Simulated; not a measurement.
Reaction (ligand exchange at the Sn–S bond): `C[O][SnH]([SH])[Cl]` + CH₃OH → `C[O][SnH]([Cl])[O]C` + H₂S

Computed with an electronic-structure code on PBE0-D4/def2-TZVP structures; ΔE is electronic, products minus reactants. CCSD(T)/CBS is the MP2 limit (def2-TZVPP, def2-QZVPP) plus CCSD(T) − MP2 in def2-TZVPP, frozen cores. This one scheme is used for every species. DFT in def2-TZVPP. B3LYP here is the variant with VWN-RPA as its local correlation; programs differ in this. Elements past krypton have def2 core potentials. For Sn outer-core shells are correlated without core-valence functions, which leaves a few kJ/mol of doubt a bond. One conformer a species, not always the lowest.

(1) Is it downhill or uphill in electronic energy at CCSD(T)/CBS, and by how much? (Best estimate.)

(2) What do these levels give: r2SCAN-D4, PBE0-D4, ωB97X-V, PBE0, B3LYP, HF/def2-TZVPP, MP2/def2-TZVPP, SCS-MP2/def2-TZVPP, HF/def2-QZVPP, SCS-MP2/def2-QZVPP, HF/CBS(def2), MP2/CBS(def2)? (Best estimate.)

Largest T1 diagnostic among the species: 0.013.

## Answers

(1) Computed: Uphill: ΔE = +39.3 kJ/mol.

(2) Computed: r2SCAN-D4 42.4, PBE0-D4 50.0, ωB97X-V 38.3, PBE0 50.5, B3LYP 41.5, HF/def2-TZVPP 40.4, MP2/def2-TZVPP 41.2, SCS-MP2/def2-TZVPP 37.0, HF/def2-QZVPP 38.8, SCS-MP2/def2-QZVPP 37.7, HF/CBS(def2) 38.5, MP2/CBS(def2) 43.3 kJ/mol.

From PBE to PBE0 (25 % exact exchange), in def2-TZVPP and without D4, ΔE moves by +3.2 kJ/mol.

Wall-clock times of runs on species here (3 to 13 atoms): PBE0-D4/def2-TZVPP single point (4 runs), 0.25 to 4.2 s each on 2 to 4 threads, plus one NVIDIA H100 GPU for one of the runs; CCSD(T)/def2-QZVPP single point (2 runs), 8 to 87 s each on 2 threads. The processor was AMD EPYC 7R13 (where recorded). Some hosts and some GPUs were shared, so the times are rough. The program was a development build.
